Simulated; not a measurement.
```yaml
crystal:
  periodic: [false, false, false]
  atoms:
    - {symbol: Zr, position_ang: [-1.202738, -0.818754, -0.772460]}
    - {symbol: Zr, position_ang: [-1.536242, 2.359076, 0.416435]}
    - {symbol: Zr, position_ang: [1.799071, -1.961327, 0.099338]}
    - {symbol: Zr, position_ang: [1.413519, 1.030809, -0.067900]}
    - {symbol: O, position_ang: [2.915394, -3.210634, 1.077468]}
    - {symbol: O, position_ang: [0.515342, 3.044973, 0.177589]}
    - {symbol: O, position_ang: [0.385706, -2.154658, -1.478632]}
    - {symbol: O, position_ang: [0.782831, -0.524153, 1.023588]}
    - {symbol: O, position_ang: [-2.710203, 0.725444, -0.307576]}
    - {symbol: O, position_ang: [-1.933375, 0.281994, 0.904045]}
    - {symbol: O, position_ang: [-0.268331, -2.705982, -0.235690]}
    - {symbol: O, position_ang: [2.736853, -0.362224, -0.636183]}
    - {symbol: O, position_ang: [0.377255, 2.189852, 1.405419]}
    - {symbol: O, position_ang: [-0.062542, 0.720459, -1.292604]}
    - {symbol: H, position_ang: [3.501423, -3.819614, 1.547170]}
    - {symbol: H, position_ang: [-2.554696, 3.498299, 1.495043]}
    - {symbol: H, position_ang: [-2.416453, -1.367774, -2.073145]}
    - {symbol: H, position_ang: [-1.742844, 3.074204, -1.281904]}
basis:
  gaussian: {orbitals: def2-TZVP}
magnetization: {spin_polarized: true, initial_magnetization: 2}
hamiltonian: {xc: pbe0, dispersion: d4}
scf: {omitted_lower_state_checks: [starts]}
output: {orbitals: {seedname: orbitals}}
```

```sh
$ dft run in.yaml --threads 4 --pin off --events-out ev --progress --plain --max-ram 6963MiB
```

Question: Does this run fit into the memory that it is given?

Answer: No. It has 494 basis functions, and the program plans for 9 GiB where 7 GiB are given.

Timing: the PBE0-D4/def2-TZVP single point behind this (18 atoms in its input) lasted 8.5 s of wall time on 4 threads of Intel Xeon Platinum 8488C. The host was shared, and the program was a development build.
